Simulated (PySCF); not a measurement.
A series of derivatives of 2-cyclopenten-1-one

Parent skeleton `[O:1]=[C:2]1[CH:3]=[CH:4][CH2:5][CH2:6]1`; one hydrogen on atom 6 is replaced by X. Hydrogens on one atom are averaged.

[PySCF 2.14.0 with density-fitted response routines: shieldings: GIAO PBE0/pcSseg-1; GFN2-xTB structure; non-relativistic Hamiltonian; averaged over atoms made equivalent by symmetry, fast rotation or ring inversion; single conformer; in vacuum]

Referencing at the same level of theory: 17O (336.08 ppm) vs H2O; TMS for 13C (186.93 ppm), 1H (31.72 ppm).

Parent (X = H): O1 627.6, C2 210.9, C3 142.4, C4 172.9, C5 32.6, C6 35.6, H(C3) 6.35, H(C4) 7.92, H(C5) 2.68 ppm. Effects are Δδ = δ(X) − δ(H), positive for deshielding.

Problem. Give Δδ (ppm) for X = OiPr, CF3, OCH3, SOCH3, CCl3.

Solution. 
```tsv
X	SMILES	O1	C2	C3	C4	C5	C6	H(C3)	H(C4)	H(C5)
OiPr	CC(C)O[C@@H]1CC=CC1=O	+0.2	+4.3	-2.3	-0.3	+9.8	+37.4	-0.10	-0.01	+0.15
CF3	O=C1C=CC[C@@H]1C(F)(F)F	+15.9	-8.2	-0.8	+1.3	+2.6	+16.0	+0.06	+0.14	+0.31
OCH3	CO[C@@H]1CC=CC1=O	+10.6	+2.4	-2.3	-0.5	+9.2	+43.6	-0.13	-0.03	+0.16
SOCH3	C[S@@](=O)[C@H]1CC=CC1=O	+6.6	-2.3	+2.5	+0.9	+5.0	+29.9	+0.15	+0.20	+0.40
CCl3	O=C1C=CC[C@@H]1C(Cl)(Cl)Cl	+12.9	-8.7	-0.3	+0.5	+7.8	+27.7	+0.03	+0.07	+0.39
```

Problem. Which position responds most, and to which substituents?

Solution. C6: from +16.0 ppm with CF3 to +43.6 ppm with OCH3.

Unscaled 17O shifts of doubly bonded oxygen tend to come out too high, by tens of ppm or more. Experimental scales use liquid or dissolved standards, which lie at an offset from isolated H2O (liquid H2O: subtract about 36 ppm).

Cost: 6 timed runs behind this (PBE0/pcSseg-1 NMR shielding; inputs of 12 to 22 atoms) needed 17 to 48 s of wall time each (median 38 s), on one thread of various AMD EPYC and Arm Neoverse processors (where recorded). Some hosts were shared with other jobs.
